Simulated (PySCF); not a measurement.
A species of formula C2H5F3SSi has this rotational fingerprint, computed with B3LYP/def2-SVPD in PySCF (dipole) on a GFN2-xTB geometry, gas phase:

```
Rotational constants : A = 3015, B = 1055, C = 992.0 MHz
Dipole components    : |μa| = 2.00 D, |μb| = 0.33 D, |μc| = 1.77 D
Inertial defect      : -136.97 u·Å²
κ                    : -0.94
```

Question: Which structure is it? (One computed conformer of each.)
A. `[CH3:1][S:2][CH2:3][Si:4]([F:5])([F:6])[F:7]` with C1–S2–C3–Si4 76°
B. `[F:1][CH2:2][C:3]([F:4])([F:5])[SiH2:6][SH:7]` with F1–C2–C3–F4 148°, C2–C3–Si6–S7 51°, C3–Si6–S7–H -62°
C. `[F:1][C:2]([F:3])([F:4])[S:5][CH2:6][SiH3:7]` with C2–S5–C6–Si7 -58°

Answer: A. It is CSC[Si](F)(F)F, a near-prolate asymmetric top, point group C1. The candidates at the same level (rigid rotor, commonest isotopes):

```tsv
SMILES	A (MHz)	B (MHz)	C (MHz)	μa (D)	μb (D)	μc (D)	Δ (u·Å²)	point group	rotor
FC(F)(F)SC[SiH3]	2842	1268	1085	2.08	0.75	0.53	-110.57	C1	asymmetric top
CSC[Si](F)(F)F	3015	1055	992.0	2.00	0.33	1.77	-136.97	C1	near-prolate asymmetric top
FCC(F)(F)[SiH2]S	2341	1247	1055	0.09	1.05	0.01	-142.23	C1	asymmetric top
```

`FC(F)(F)SC[SiH3]` has B 20 % too high; `FCC(F)(F)[SiH2]S` has A 22 % too low. No structure here is proved a minimum.

Timing: 3 timed runs behind this (TDDFT B3LYP/def2-SVPD; inputs of 12 atoms) needed 31 s to 1.7 min of wall time each, on one thread of various Arm Neoverse and Intel Xeon processors. The hosts were shared with other jobs.
